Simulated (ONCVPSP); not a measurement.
Scattering properties, ONCV potential for Nd (Z = 60)

| Property | Result |
| --- | --- |
| Element | Nd |
| Generator | ONCVPSP 4.0.1 |
| Type | optimised norm-conserving Vanderbilt (ONCV) |
| Functional | PBE |
| Relativity | scalar-relativistic |
| Frozen core | [Kr] 4d10 |
| Valence charge | 14 |
| Reference configuration | 4f4 5s2 5p6 6s2 |
| Partial waves | 5s+6s: rc 2.65 bohr, ncon 4, nbas 8, qcut 3.5 1/bohr, 3 projectors, debl 3.7 Ha; 5p: rc 1.90 bohr, ncon 4, nbas 7, qcut 3.9 1/bohr, 3 projectors, debl 2.2 Ha; d scattering state at 0.16 Ha: rc 2.85 bohr, ncon 3, nbas 7, qcut 3.4 1/bohr, 2 projectors, debl 3.4 Ha; 4f: rc 1.10 bohr, ncon 4, nbas 9, qcut 15.6 1/bohr, 1 projector |
| Local potential | polynomial inside 0.85 bohr (lpopt 5, dvloc0 4 Ha) |
| Core correction | Teter function, fcfact 5, rcfact 1.65 |

In the d channel the program set the typed energies aside and used 0.050, 3.450 Ha.

The phase is arctan(r·R′/R) of the radial function R(r), unwrapped; energies in Ha, scanned from -3 to 5 Ha. A pole is an energy at which the radial function vanishes at the test radius. The pseudo phase is shifted by a multiple of π to meet the all-electron one at the reference energy, and phase errors are pseudo minus all-electron; the curves can meet again beyond the range given. Levels narrower than the energy grid can be missing from the lists of poles.

```tsv
channel	radius (bohr)	reference energy (Ha)	poles, all-electron	poles, pseudo	unbroken range about the reference energy with phases within 0.05 rad	phase error 1 Ha above the reference energy (rad)
s	2.68	-0.13	-1.40, 2.14	-1.40, 2.13	the whole range	-0.000
p	1.93	-0.81	0.47	0.47	the whole range	-0.000
d	2.90	0.05	0.41, 3.37	-1.48, 0.42, 3.37	-1.3 to 1.2	+0.026
f	1.11	-0.06	1.75	1.82	below 3.8	+0.004
```

Note: ghosts flagged at negative energy: s at -120.8 eV, d at -39.8 eV; GHOST(+) flagged for p at 136.8 eV. A true bound ghost makes a file unfit for plane-wave use.

Phases in the d channel:

```tsv
E (Ha)	all-electron	pseudo
-2.98	1.402	4.538
-2.54	1.385	4.519
-2.10	1.360	4.488
-1.66	1.324	4.407
-1.22	1.260	1.293
-0.78	1.114	1.132
-0.34	0.358	0.385
0.10	-1.325	-1.325
0.54	-1.631	-1.626
0.98	-1.855	-1.835
1.42	-2.681	-2.514
1.86	-4.264	-4.211
2.30	-4.535	-4.524
2.74	-4.633	-4.630
3.18	-4.692	-4.691
3.62	-4.740	-4.740
4.06	-4.792	-4.789
4.50	-4.873	-4.854
4.94	-5.094	-4.978
```

Timing: the ONCVPSP run behind this took 9.4 s of wall time on one thread (processor not recorded). Command: `oncvpsp.x < Nd.dat > Nd.out`.
